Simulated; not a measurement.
Polarisabilities and homonuclear dispersion coefficients (atomic units). All-electron calculation, scalar-relativistic Kohn-Sham, LDA (Slater exchange, Perdew-Wang correlation), spin-unpolarised, spherical densities, finite nucleus; Fermi nuclear charge, rms radius of each element as measured or else 0.836 A^(1/3) + 0.57 fm. Program: a radial shooting solver on a logarithmic mesh with Libxc functionals. Response by self-consistent Sternheimer equations with the Hartree and adiabatic LDA kernel, the relativistic mass of each level held fixed and spin-orbit coupling left out. For heavy and open-shell atoms this level of theory can miss by tens of per cent. "Uncoupled" leaves out the induced potential. Quadrupole and octupole values are given only where no p, d or f shell is open.

[
 {"species": "Pa2+", "configuration": "[Rn] 5f2 6d1", "alpha1 (bohr^3)": "24.19", "alpha1, uncoupled": "40.27", "alpha2 (bohr^5)": "-", "alpha3 (bohr^7)": "-", "C6": "175.6", "C8": "-", "recommended alpha1": "-"},
 {"species": "No3+", "configuration": "[Rn] 5f13", "alpha1 (bohr^3)": "6.245", "alpha1, uncoupled": "13.76", "alpha2 (bohr^5)": "-", "alpha3 (bohr^7)": "-", "C6": "43.21", "C8": "-", "recommended alpha1": "-"},
 {"species": "Mg", "configuration": "[Ne] 3s2", "alpha1 (bohr^3)": "71.01", "alpha1, uncoupled": "121.3", "alpha2 (bohr^5)": "863.1", "alpha3 (bohr^7)": "16580", "C6": "618.3", "C8": "43350", "recommended alpha1": "71.2 +/- 0.4"},
 {"species": "Sb3+", "configuration": "[Kr] 4d10 5s2", "alpha1 (bohr^3)": "10.01", "alpha1, uncoupled": "18.75", "alpha2 (bohr^5)": "28.14", "alpha3 (bohr^7)": "156.8", "C6": "47.80", "C8": "808.2", "recommended alpha1": "-"},
 {"species": "Pr2+", "configuration": "[Xe] 4f3", "alpha1 (bohr^3)": "17.71", "alpha1, uncoupled": "73.33", "alpha2 (bohr^5)": "-", "alpha3 (bohr^7)": "-", "C6": "70.53", "C8": "-", "recommended alpha1": "-"},
 {"species": "Tc+", "configuration": "[Kr] 4d5 5s1", "alpha1 (bohr^3)": "34.29", "alpha1, uncoupled": "57.65", "alpha2 (bohr^5)": "-", "alpha3 (bohr^7)": "-", "C6": "256.3", "C8": "-", "recommended alpha1": "-"}
]

Recommended values: Schwerdtfeger and Nagle, table of static dipole polarisabilities (2023 update), measured or computed.

Beside tabulated values, note that spin-unpolarised runs miss the spin-polarisation part of the exchange energy of open shells.

Cost: 6 timed runs behind this took 0.2 to 4.2 s of wall time each (median 0.65 s), on one thread (processor not recorded).
